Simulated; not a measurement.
The numbers below are computed, except where a source is named.
Exchange energies: the exact (Fock) value of the Kohn-Sham orbitals and density-functional approximations, as 100 (|E| - |E exact|)/|E exact|, negative where the magnitude is too small. Species: No+ [Rn] 5f14 7s1; Al3+ [Ne]. Code: a radial shooting solver on a logarithmic mesh with Libxc functionals. Model: non-relativistic Kohn-Sham, r2SCAN, spin-polarised, spherical densities, point nucleus; meta-GGA in the generalised Kohn-Sham scheme. Every spin shell is full or empty, so the densities are truly spherical. Functionals are evaluated on that one density, not self-consistently.

functional	No+	Al3+
exact (hartree)	-511.714	-17.4302
LDA	-3.37	-8.65
RPBE	-0.20	+0.01
PW91	+0.07	-0.27
PW86	-0.44	+0.46
OPTX	+2.21	-0.02
WC	-0.53	-1.82
B86b	+0.01	-0.01
revTPSS	-0.85	-0.35
MS2	-0.65	+0.17

Of two timed runs behind this, the shorter took 0.16 s of wall time and the longer 0.53 s, on one thread (processor not recorded).
